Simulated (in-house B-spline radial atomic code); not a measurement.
Whole-atom quantities along the 4-electron series, configuration [He] 2s2. Computed with a radial B-spline atomic code at the basis-set limit: non-relativistic Hartree-Fock, average of the configuration, point nuclei.

For ions that NIST doesn't list, the configuration is carried over from the isoelectronic series.

This level leaves out relativity, spin-orbit splitting included, which matters for heavy ions.

```tsv
ion	Z	E/Z² (Eh)	Σ<r²> (bohr²)	n(0)/Z³ (bohr⁻³)	Lamb diamagnetic shielding (ppm)	repulsion over attraction
No98+	102	-1.2347	0.0089014	0.70874	4498.48	0.0061365
Lr99+	103	-1.2348	0.0087269	0.70881	4542.86	0.0060772
Rf100+	104	-1.235	0.0085576	0.70888	4587.23	0.006019
Db101+	105	-1.2351	0.0083931	0.70895	4631.61	0.0059619
Sg102+	106	-1.2353	0.0082333	0.70902	4675.98	0.0059058
Bh103+	107	-1.2354	0.008078	0.70909	4720.36	0.0058508
Hs104+	108	-1.2355	0.0079271	0.70915	4764.74	0.0057969
Mt105+	109	-1.2357	0.0077804	0.70922	4809.11	0.0057439
Ds106+	110	?	?	?	?	?
Rg107+	111	-1.2359	0.0074989	0.70934	4897.86	0.0056408
Cn108+	112	-1.236	0.0073638	0.7094	4942.24	0.0055906
Fl110+	114	?	?	?	?	?
Mc111+	115	?	?	?	?	?
Lv112+	116	-1.2365	0.0068585	0.70963	5119.74	0.0053985
Ts113+	117	-1.2366	0.0067403	0.70969	5164.12	0.0053525
Og114+	118	-1.2367	0.0066251	0.70975	5208.5	0.0053073
```

**Question.** Fill in the row of Ds106+.

**Answer.** E/Z² (Eh): -1.2358; Σ<r²> (bohr²): 0.0076377; n(0)/Z³ (bohr⁻³): 0.70928; Lamb diamagnetic shielding (ppm): 4853.49; repulsion over attraction: 0.0056919.

**Question.** Fill in the row of Fl110+.

**Answer.** E/Z² (Eh): -1.2363; Σ<r²> (bohr²): 0.0071044; n(0)/Z³ (bohr⁻³): 0.70952; Lamb diamagnetic shielding (ppm): 5030.99; repulsion over attraction: 0.0054929.

**Question.** Fill in the row of Mc111+.

**Answer.** E/Z² (Eh): -1.2364; Σ<r²> (bohr²): 0.0069798; n(0)/Z³ (bohr⁻³): 0.70958; Lamb diamagnetic shielding (ppm): 5075.37; repulsion over attraction: 0.0054453.

**Question.** With what power of Z does the column «Σ<r²> (bohr²)» change over this range?

**Answer.** A fit of the logarithm of its size against log Z from Z = 102 to 118 has slope -2.03. Unscreened non-relativistic hydrogenic orbitals would give -2.

Cost: 16 timed runs behind this needed 0.01 to 0.05 s of wall time each (median 0.02 s), on one thread (processor not recorded).
